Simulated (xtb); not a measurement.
Al2Cl2F4, singlet, geometry from GFN2-xTB (such geometries of metal compounds can be far from the true shape); GFN2-xTB with GBSA(chcl3) in xtb.

Here is a job for xtb.
```
$ xtb mol.xyz --gfn 2 --gbsa chcl3 --json

# file mol.xyz
8

Al     1.45964656    -0.00886966     0.00954025
Al    -1.45964656     0.00886966    -0.00954025
Cl     0.00973733     1.60173173    -0.00065421
F      2.23181311    -0.01297337     1.45524415
F      2.25063673    -0.01426459    -1.42594686
Cl    -0.00973733    -1.60173173     0.00065421
F     -2.25063673     0.01426459     1.42594686
F     -2.23181311     0.01297337    -1.45524415
```

Q: What does xtb print? Leave out banner, timings and long lists.

A: 
```
   ID    Z sym.   atoms
    1   13 Al     1, 2
    2   17 Cl     3, 6
    3    9 F      4, 5, 7, 8

           -------------------------------------------------
          |                Calculation Setup                |
           -------------------------------------------------

           -------------------------------------------------
          |                 G F N 2 - x T B                 |
           -------------------------------------------------

      * Solvation model:               GBSA
        Solvent                        chcl3
        Parameter file                 internal GFN2-xTB/GBSA
        Dielectric constant                4.8100E+00
        Reference state                gsolv [1 M gas/solution]
        Free energy shift                  4.1068E-03 Eh       2.5771E+00 kcal/mol
        Temperature                        2.9815E+02 K
        Density                            1.4900E+00 kg/L
        Solvent mass                       1.1938E+02 g/mol
        Interaction kernel             Still
        Born radius scaling (c1)           1.3539E+00
        Born radii integrator          GBOBC
        Born offset                        1.4626E-02 a0       2.7639E-02 AA
        H-bond correction              false
        Ion screening                  false
        Surface tension                    1.0000E-05 Eh       1.5569E+01 dyn/cm
        Grid points                               230 per atom

          ...................................................
          :                      SETUP                      :
          :.................................................:
          :  # basis functions                  56          :
          :  # atomic orbitals                  52          :
          :  # shells                           20          :
          :  # electrons                        48          :
          :  max. iterations                   250          :
          :  Hamiltonian                  GFN2-xTB          :
          :  restarted?                      false          :
          :  GBSA solvation                   true          :
          :  PC potential                    false          :
          :  electronic temp.          300.0000000     K    :
          :  accuracy                    1.0000000          :
          :  -> integral cutoff          0.2500000E+02      :
          :  -> integral neglect         0.1000000E-07      :
          :  -> SCF convergence          0.1000000E-05 Eh   :
          :  -> wf. convergence          0.1000000E-03 e    :
          :  Broyden damping             0.4000000          :
          :  net charge                          0          :
          :  unpaired electrons                  0          :
          ...................................................

 iter      E             dE          RMSdq      gap      omega  full diag
   1    -30.6666418 -0.306666E+02  0.162E+01    8.22       0.0  T
   2    -30.7490175 -0.823756E-01  0.103E+01    8.53       1.0  T
   3    -30.7399901  0.902734E-02  0.436E+00    7.79       1.0  T
   4    -30.7358825  0.410760E-02  0.456E+00    7.75       1.0  T
   5    -30.7775260 -0.416435E-01  0.140E+00    8.41       1.0  T
   6    -30.7791037 -0.157769E-02  0.311E-01    8.51       1.0  T
   7    -30.7793219 -0.218138E-03  0.170E-01    8.61       1.0  T
   8    -30.7794215 -0.996102E-04  0.183E-02    8.57       1.9  T
   9    -30.7794214  0.107085E-06  0.122E-02    8.56       2.9  T
  10    -30.7794212  0.129673E-06  0.121E-02    8.56       2.9  T
  11    -30.7794216 -0.374780E-06  0.151E-03    8.57      23.4  T
  12    -30.7794216 -0.186454E-08  0.129E-03    8.57      27.4  T
  13    -30.7794216 -0.182211E-08  0.528E-04    8.57      66.9  T
  14    -30.7794216 -0.129504E-09  0.397E-05    8.57     889.7  T

   *** convergence criteria satisfied after 14 iterations ***

         :::::::::::::::::::::::::::::::::::::::::::::::::::::
         ::                     SUMMARY                     ::
         :::::::::::::::::::::::::::::::::::::::::::::::::::::
         :: total energy             -30.703366563347 Eh    ::
         :: total w/o Gsasa/hb       -30.698247846665 Eh    ::
         :: gradient norm              0.011749959874 Eh/a0 ::
         :: HOMO-LUMO gap              8.566697994855 eV    ::
         ::.................................................::
         :: SCC energy               -30.779414799947 Eh    ::
         :: -> isotropic ES            0.151405494603 Eh    ::
         :: -> anisotropic ES          0.004562822423 Eh    ::
         :: -> anisotropic XC         -0.002123993619 Eh    ::
         :: -> dispersion             -0.007204735107 Eh    ::
         :: -> Gsolv                  -0.010073385709 Eh    ::
         ::    -> Gelec               -0.004954669027 Eh    ::
         ::    -> Gsasa               -0.009225511456 Eh    ::
         ::    -> Ghb                  0.000000000000 Eh    ::
         ::    -> Gshift               0.004106794775 Eh    ::
         :: repulsion energy           0.076048236601 Eh    ::
         :: add. restraining           0.000000000000 Eh    ::
         :: total charge               0.000000000000 e     ::
         :::::::::::::::::::::::::::::::::::::::::::::::::::::

           -------------------------------------------------
          |                Property Printout                |
           -------------------------------------------------

    * Orbital Energies and Occupations

         #    Occupation            Energy/Eh            Energy/eV
      -------------------------------------------------------------
         1        2.0000           -1.1011309             -29.9633
       ...           ...                  ...                  ...
        12        2.0000           -0.5433110             -14.7842
        13        2.0000           -0.5429432             -14.7742
        14        2.0000           -0.5387276             -14.6595
        15        2.0000           -0.5385936             -14.6559
        16        2.0000           -0.5361188             -14.5885
        17        2.0000           -0.5297525             -14.4153
        18        2.0000           -0.5280746             -14.3696
        19        2.0000           -0.5267288             -14.3330
        20        2.0000           -0.5203045             -14.1582
        21        2.0000           -0.5118343             -13.9277
        22        2.0000           -0.5054824             -13.7549
        23        2.0000           -0.5022357             -13.6665
        24        2.0000           -0.4926889             -13.4067 (HOMO)
        25                         -0.1778685              -4.8400 (LUMO)
        26                         -0.1533570              -4.1731
        27                         -0.1483402              -4.0365
        28                         -0.1458450              -3.9686
        29                         -0.1158050              -3.1512
        30                         -0.1094264              -2.9776
        31                         -0.0930227              -2.5313
        32                         -0.0842987              -2.2939
        33                         -0.0702484              -1.9116
        34                         -0.0641391              -1.7453
        35                         -0.0625222              -1.7013
       ...                                ...                  ...
        52                          1.1991129              32.6295
      -------------------------------------------------------------
                  HL-Gap            0.3148204 Eh            8.5667 eV
             Fermi-level           -0.3352787 Eh           -9.1234 eV

     #   Z          covCN         q      C6AA      α(0)
     1  13 Al       3.492     0.483    90.888    19.427
     2  13 Al       3.492     0.483    90.888    19.427
     3  17 Cl       1.542     0.069    97.189    15.083
     4   9 F        0.672    -0.276    12.066     4.101
     5   9 F        0.672    -0.276    12.066     4.101
     6  17 Cl       1.542     0.069    97.189    15.083
     7   9 F        0.672    -0.276    12.066     4.101
     8   9 F        0.672    -0.276    12.066     4.101

 Mol. C6AA /au·bohr⁶  :       2642.421203
 Mol. C8AA /au·bohr⁸  :     132066.955321
 Mol. α(0) /au        :         85.421041

Wiberg/Mayer (AO) data.
largest (>0.10) Wiberg bond orders for each atom

 ---------------------------------------------------------------------------
     #   Z sym  total        # sym  WBO       # sym  WBO       # sym  WBO
 ---------------------------------------------------------------------------
     1  13 Al   4.044 --     4 F    1.172     5 F    1.172     6 Cl   0.781
                             3 Cl   0.781     2 Al   0.120
     2  13 Al   4.044 --     8 F    1.172     7 F    1.172     3 Cl   0.781
                             6 Cl   0.781     1 Al   0.120
     3  17 Cl   1.760 --     2 Al   0.781     1 Al   0.781
     4   9 F    1.267 --     1 Al   1.172
     5   9 F    1.267 --     1 Al   1.172
     6  17 Cl   1.760 --     1 Al   0.781     2 Al   0.781
     7   9 F    1.267 --     2 Al   1.172
     8   9 F    1.267 --     2 Al   1.172
 ---------------------------------------------------------------------------

Topologies differ in total number of bonds
Writing topology from bond orders to xtbtopo.mol

molecular dipole:
                 x           y           z       tot (Debye)
 q only:        0.000       0.000      -0.000
   full:       -0.000       0.000      -0.000       0.000
molecular quadrupole (traceless):
                xx          xy          yy          xz          yz          zz
 q only:       -8.978       0.125      11.562      -0.042      -0.006      -2.584
  q+dip:      -11.867       0.153      13.309      -0.068      -0.006      -1.442
   full:       -7.768       0.134      14.198      -0.009      -0.008      -6.430

           -------------------------------------------------
          | TOTAL ENERGY              -30.703366563347 Eh   |
          | GRADIENT NORM               0.011749959874 Eh/α |
          | HOMO-LUMO GAP               8.566697994855 eV   |
           -------------------------------------------------

normal termination of xtb
```
